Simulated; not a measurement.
Results of a calculation; reference values are marked as such.
The curium anion Cm- inside a hard spherical wall (all orbitals vanish at R), configuration held at [Rn] 5f7 6d2 7s2 and not refilled when levels cross. Level of theory: scalar-relativistic Kohn-Sham, r2SCAN, spin-polarised, spherical densities, finite nucleus; open shells are filled with parallel spins first (spin-orbit coupling, left out, can overturn this in heavy ions); meta-GGA in the generalised Kohn-Sham scheme; Fermi nuclear charge, rms radius 5.8153 fm (a radial shooting solver on a logarithmic mesh with Libxc functionals). Eigenvalues in eV for spin up, with the zero of energy where the potential of the charges vanishes at infinity; a dash marks a level that is unbound or too diffuse for the functional's potential to be trusted. A positive occupied level is held by the wall or, in an anion where self-interaction has pushed it up, behind a barrier. The pressure on the wall is -dE/dV.

[
 {"R (bohr)": "12", "E (hartree)": "-31203.2616", "kinetic (hartree)": "37341.230", "e(6p)": "-22.248", "e(5f)": "-2.827", "e(7s)": "-0.320", "e(6d)": "2.476", "e(7p, empty)": "2.630", "e(7d, empty)": "5.275", "pressure (GPa)": "0.0494"},
 {"R (bohr)": "10", "E (hartree)": "-31203.2504", "kinetic (hartree)": "37341.280", "e(6p)": "-21.649", "e(5f)": "-2.223", "e(7s)": "0.093", "e(6d)": "2.980", "e(7p, empty)": "3.305", "e(7d, empty)": "7.200", "pressure (GPa)": "0.226"},
 {"R (bohr)": "7", "E (hartree)": "-31203.1559", "kinetic (hartree)": "37341.666", "e(6p)": "-19.178", "e(5f)": "0.305", "e(7s)": "2.095", "e(6d)": "5.172", "e(7p, empty)": "6.650", "e(7d, empty)": "14.716", "pressure (GPa)": "3.74"},
 {"R (bohr)": "6", "E (hartree)": "-31203.0352", "kinetic (hartree)": "37342.112", "e(6p)": "-17.431", "e(5f)": "2.137", "e(7s)": "4.001", "e(6d)": "6.914", "e(7p, empty)": "9.827", "e(7d, empty)": "20.818", "pressure (GPa)": "11.7"},
 {"R (bohr)": "5", "E (hartree)": "-31202.7366", "kinetic (hartree)": "37343.201", "e(6p)": "-14.710", "e(5f)": "5.106", "e(7s)": "8.011", "e(6d)": "10.021", "e(7p, empty)": "16.346", "e(7d, empty)": "32.010", "pressure (GPa)": "44.4"},
 {"R (bohr)": "4", "E (hartree)": "-31201.8224", "kinetic (hartree)": "37346.720", "e(6p)": "-9.612", "e(5f)": "10.957", "e(7s)": "18.317", "e(6d)": "16.738", "e(7p, empty)": "32.070", "e(7d, empty)": "55.728", "pressure (GPa)": "239"},
 {"R (bohr)": "3", "E (hartree)": "-31197.8042", "kinetic (hartree)": "37362.498", "e(6p)": "4.598", "e(5f)": "26.809", "e(7s)": "54.039", "e(6d)": "36.921", "e(7p, empty)": "80.400", "e(7d, empty)": "119.34", "pressure (GPa)": "2200"},
 {"R (bohr)": "2.5", "E (hartree)": "-31190.5521", "kinetic (hartree)": "37389.330", "e(6p)": "24.217", "e(5f)": "45.880", "e(7s)": "105.97", "e(6d)": "64.845", "e(7p, empty)": "144.61", "e(7d, empty)": "197.18", "pressure (GPa)": "8690"},
 {"R (bohr)": "1.5", "E (hartree)": "-31084.3353", "kinetic (hartree)": "37734.549", "e(6p)": "247.20", "e(5f)": "189.75", "e(7s)": "599.34", "e(6d)": "347.60", "e(7p, empty)": "701.83", "e(7d, empty)": "809.26", "pressure (GPa)": "343000"}
]

Timing: 9 timed runs behind this took 0.36 to 0.44 s of wall time each (median 0.39 s), on one thread (processor not recorded).
